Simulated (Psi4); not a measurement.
Someone meant to run HF/STO-3G (Psi4) on C4H9 (SMILES C[CH-]CC), charge -1, singlet, geometry from GFN2-xTB (a gas-phase anion, which may not be bound at this level).

Input for Psi4:
```
memory 2 GB

molecule mol {
-1 1
  C     0.706625    1.789509   -0.028220
  C     0.786026    0.265653   -0.085826
  C    -0.641726   -0.277369   -0.008265
  C    -0.668825   -1.805094   -0.006838
  H     1.710783    2.230725    0.024125
  H    -1.691251   -2.202591   -0.006651
  H     0.125753    2.232344    0.830332
  H     0.229219    2.184623   -0.937640
  H    -0.154785   -2.187592    0.875554
  H    -0.148255   -2.183755   -0.885516
  H     1.289105   -0.050233    0.880233
  H    -1.206800    0.074736   -0.888826
  H    -1.246369    0.065548    0.883281
}

set basis sto-3g
set reference rhf

enrgy('scf')
print_variables()
```

The log (banner, timings and long lists left out):

```
Traceback (most recent call last):
  File "psi4", line 375, in <module>
  File "<string>", line 34, in <module>

NameError: name 'enrgy' is not defined

Printing out the relevant lines from the Psithon --> Python processed input file:
      H    -1.246369    0.065548    0.883281
    ""","mol")
    core.IO.set_default_namespace("mol")
    core.set_global_option("BASIS", "sto-3g")
    core.set_global_option("REFERENCE", "rhf")
--> enrgy('scf')
    print_variables()

!--------------------------------!
!                                !
!  name 'enrgy' is not defined   !
!                                !
!--------------------------------!
```

Task: Diagnose this run.

Result: The driver's name is misspelt. The program stops before any SCF cycle: `NameError: name 'enrgy' is not defined`. Mend: energy(...).
```diff
-enrgy('scf')
+energy('scf')
 print_variables()
```
The mended run converges to -154.59965 Eh.
